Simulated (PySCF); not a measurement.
Species: SiHMe2I, C2H7ISi.
Bonds: Si1–C3, Si1–C7, Si1–I11. Hydrogens: H2 on Si1; H4, H5, H6 on C3; H8, H9, H10 on C7.

Method: PBE0-D3(BJ)/def2-SVP geometry optimisation, gas phase, def2 core potentials past Kr in PySCF 2.14.0.

**Question.** List the bond lengths and angles at this level.

**Answer.** 
```
                  bond  length (Å)
                Si1–H2       1.493
        Si1–C3, Si1–C7       1.870
               Si1–I11       2.471
C3–H4 and 5 like bonds       1.101
```

Bonds in one row agree within 0.01 Å and their mean is given. A selection of angles:
```
     angle  degrees
 H2–Si1–C3    110.8
H2–Si1–I11    105.9
 C3–Si1–C7    112.5
C3–Si1–I11    108.2
 Si1–C3–H4    111.1
 Si1–C3–H5    110.0
  H4–C3–H5    108.5
```

Si1 (silicon bonded to 2 C, I and H) is distorted tetrahedral (angles from 105.9° to 112.5°).

No frequency check.

Hardware: x86-64 server, one thread, no GPU (shared host). Cost: 29 s wall. That covers the optimisation of the geometry.
